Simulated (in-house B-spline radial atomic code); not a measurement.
Settings and results of a run for Ra+ (with a hole in an inner shell). Computed with a B-spline radial code for spherical atoms: Dirac-Hartree-Fock, average of the jj configuration, Fermi nucleus of rms radius 5.7211 fm.

In the input, a minus or plus after the letter marks the j = l - 1/2 or j = l + 1/2 subshell.

Command:
```bash
python run_scf.py task.json out
```
Settings (nuclear radius in fm, mass in u):
```
Z                88
configuration    1s2 2s2 2p6 3s2 3p6 3d10 4s2 4p6 4d10 4f14 5s2 5p6 5d10 6s2 6p-1 6p+4 7s2
hamiltonian      dirac
method           hf
spin_polarised   False
nucleus          fermi
rms_radius       5.7211
atomic_mass      226.02541
speed_of_light   137.035999084
```

Output (hartree, bohr):
```
 radial grid: 80 intervals, B-splines of order 8, outer radius 60 bohr

 iter        energy (Eh)    residual
    1      -25024.741217    1.38e+00
    2      -25026.861553    9.71e-02
    3      -25026.975978    3.26e-02
    4      -25026.989326    1.43e-02
    5      -25026.992543    3.00e-03
    6      -25026.992798    7.07e-04
    7      -25026.992830    2.73e-04
    8      -25026.992836    6.64e-05
    9      -25026.992836    1.18e-05
   10      -25026.992836    1.69e-06
   11      -25026.992836    1.05e-07

 total energy                    -25026.99284
 kinetic                           29931.3081
 electron-nucleus                 -63940.5663
 electron-electron                  8982.2654

 first-order corrections (not in the total)
   Gaunt                            35.7344
   retardation                      -3.7803
   frequency dependence             -0.8047
   self-energy                      28.0348
   Uehling                          -6.5435
   Wichmann-Kroll                    0.3304
   recoil                            0.0353

 orbital      occ     eigenvalue          <r>       <r^2>       <1/r>     <1/r^2>     <1/r^3>       r_max    small
 1s1/2      2.000     -3846.1462    0.0145652 0.000296347     113.392     33980.4           -    0.008786  1.15e-01
 2s1/2      2.000      -713.0472    0.0604341  0.00439543     28.4175     5196.16           -     0.05187  2.69e-02
 2p1/2      2.000      -685.4937    0.0492796  0.00306424     28.3275     1646.36           -     0.03749  2.69e-02
 2p3/2      4.000      -572.3346    0.0589275  0.00423192     21.6359     641.997     30016.4     0.04588  2.32e-02
 3s1/2      2.000      -180.0807      0.15701   0.0283685     10.3944     1216.33           -       0.146  9.17e-03
 3p1/2      2.000      -167.6289     0.148046   0.0256627     10.2899     397.358           -      0.1357  9.11e-03
 3p3/2      4.000      -141.5832     0.165412   0.0318187     8.53556     157.806     7330.13      0.1524  8.02e-03
 3d3/2      4.000      -121.7127     0.143276   0.0240995     8.41771     89.1517     1290.75      0.1178  7.88e-03
 3d5/2      6.000      -116.3565     0.148473   0.0257526     8.04723     79.8012     1020.03      0.1223  7.59e-03
 4s1/2      2.000       -46.0782     0.343444    0.133205     4.42797     322.362           -      0.3264  3.24e-03
 4p1/2      2.000       -40.5080     0.343071    0.133973     4.31595      104.18           -      0.3232  3.14e-03
 4p3/2      4.000       -33.7948      0.37709     0.16156     3.73445     42.3179     1886.39      0.3554  2.75e-03
 4d3/2      4.000       -24.8136     0.376728    0.163634     3.54257     22.7884     308.758      0.3447  2.54e-03
 4d5/2      6.000       -23.5564     0.387445    0.172836     3.41349     20.4156      238.19      0.3544  2.43e-03
 4f5/2      6.000       -11.7507     0.384139    0.173721      3.1128     11.8128     56.0916      0.3068  2.07e-03
 4f7/2      8.000       -11.4420     0.389632     0.17858     3.06424     11.4123     52.8324      0.3112  2.03e-03
 5s1/2      2.000       -10.3944      0.73706    0.606756     1.89697     74.9374           -      0.6923  9.44e-04
 5p1/2      2.000        -8.2271     0.774403    0.673232     1.78276     22.9035           -      0.7175  8.57e-04
 5p3/2      4.000        -6.7659     0.849464    0.809456     1.57882     9.48775     394.161      0.7859  7.36e-04
 5d3/2      4.000        -3.5002     0.974299     1.07903      1.3501     4.34287     51.2075      0.8655  5.60e-04
 5d5/2      6.000        -3.2910      1.00672     1.15252      1.2995      3.8581     38.5932      0.8914  5.27e-04
 6s1/2      2.000        -1.9476      1.67557     3.13422    0.781593     14.0981           -       1.527  2.13e-04
 6p1/2      1.000        -1.3337      1.87261     3.93554    0.694635     3.91148           -       1.679  1.73e-04
 6p3/2      4.000        -1.0601      2.10201     4.96401    0.607262     1.55271     58.3394       1.865  1.35e-04
 7s1/2      2.000        -0.3825      4.22058      19.866    0.296086     1.94236           -       3.774  3.40e-05
```

Time taken, with all properties: 2.6 s on 1 thread of Arm Neoverse N1 (shared host).

For the Dirac Hamiltonian the kinetic term is c α·p + (β - 1)c².
